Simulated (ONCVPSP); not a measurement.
## chromium: ONCV pseudisation with PBE, scalar-relativistic reference atom.

```json
{"Element": "Cr (Z = 24)", "Generator": "ONCVPSP 4.0.1", "Type": "optimised norm-conserving Vanderbilt (ONCV)", "Functional": "PBE", "Relativity": "scalar-relativistic", "Frozen core": "[Ne] 3s2", "Valence charge": "12", "Reference configuration": "3p6 3d5 (charge +1)", "Partial waves": "s scattering state at 0.05 Ha: rc 1.75 bohr, ncon 4, nbas 9, qcut 3.9 1/bohr, 1 projector; 3p: rc 1.40 bohr, ncon 4, nbas 7, qcut 7.7 1/bohr, 2 projectors, debl 1.3 Ha; 3d: rc 1.65 bohr, ncon 3, nbas 8, qcut 11.4 1/bohr, 2 projectors, debl 2.2 Ha", "Local potential": "polynomial inside 1.20 bohr (lpopt 2, dvloc0 1 Ha)", "Core correction": "polynomial model core, fcfact 0.35"}
```

Question: Is a potential produced?

Answer: No. ONCVPSP 4.0.1 stopped with "optimize: ERROR ps0norm > uunorm, code will stop": the continuity conditions at rc already need more norm inside rc than the all-electron wave has, so norm conservation cannot be met. It happened in the s channel.

Timing: the ONCVPSP run behind this lasted 0.5 s of wall time on one thread (processor not recorded).
